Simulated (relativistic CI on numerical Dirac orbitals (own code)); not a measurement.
## One change at a time: Es LIII

Base calculation: Dirac-Coulomb-Breit CI, separate exchange-only KLI orbitals for each configuration, model QED, unscaled Slater integrals.

Configuration list (outside the closed core [Ar] 3d10): 4s²4p⁶4d¹⁰4f, 4s²4p⁶4d⁹4f², 4s²4p⁵4d¹⁰4f², 4s²4p⁶4d¹⁰5s, 4s²4p⁶4d¹⁰5p, 4s²4p⁴4d¹⁰4f³, 4s4p⁶4d¹⁰4f², 4s²4p⁶4d⁹4f5s, 4s²4p⁶4d¹⁰5d, 4s²4p⁶4d⁸4f²5s, 4s²4p⁶4d⁹5s², 4s²4p⁶4d⁹4f5p, 4s²4p⁶4d¹⁰5f, 4p⁶4d¹⁰4f³, 4s²4p⁶4d⁹5s5p, 4s²4p⁶4d¹⁰5g. Levels of other configurations are missing.

Variants: (1) P86 correlation estimate; (2) non-relativistic limit; (3) only the first 3 configurations. Shifts of the energy above 4s²4p⁶4d¹⁰4f ²F°5/2, in cm⁻¹, for the lowest level and the first level of each name with at least 55 % of one term (blank where a level changes its place among those of its configuration and J or its character, or is not in the variant):

```tsv
Level	Base	Δ(1)	Δ(2)	Δ(3)
4s²4p⁶4d¹⁰4f ²F°5/2	0	0	0	0
4s²4p⁶4d¹⁰4f ²F°7/2	189462	0	-189462	-33
4s²4p⁶4d⁹4f² ⁴F3/2	2574334	+1539	-89946	-4355
4s²4p⁶4d⁹4f² ⁴P1/2	2705688	+1540		-3573
4s²4p⁶4d⁹4f² ⁴K15/2	2783415	+1539	-235784	-4887
4s²4p⁶4d⁹4f² ²L17/2	2833804	+1539		-4881
4s²4p⁶4d⁹4f² ²D3/2	2845750	+1540	-263626	-4203
4s²4p⁶4d⁹4f² ⁴K17/2	2974632	+1539		-4887
```

At this charge energies of transitions that change n are usually good to better than 1 %, and those within a shell (Δn = 0) to a few per cent.

Ionisation energy from the two ground configurations alone: base 2885.57 eV; P86 correlation estimate 2887.76 eV. The NIST ASD value (theoretical) is 2850 eV.

LS names give the leading component of a level, which can be under half, so a name can repeat, a term be missing and a line seem to break the LS rules.

Cost: 4 timed runs behind this needed 0.35 to 2.5 s of wall time each, on one thread (processor not recorded).
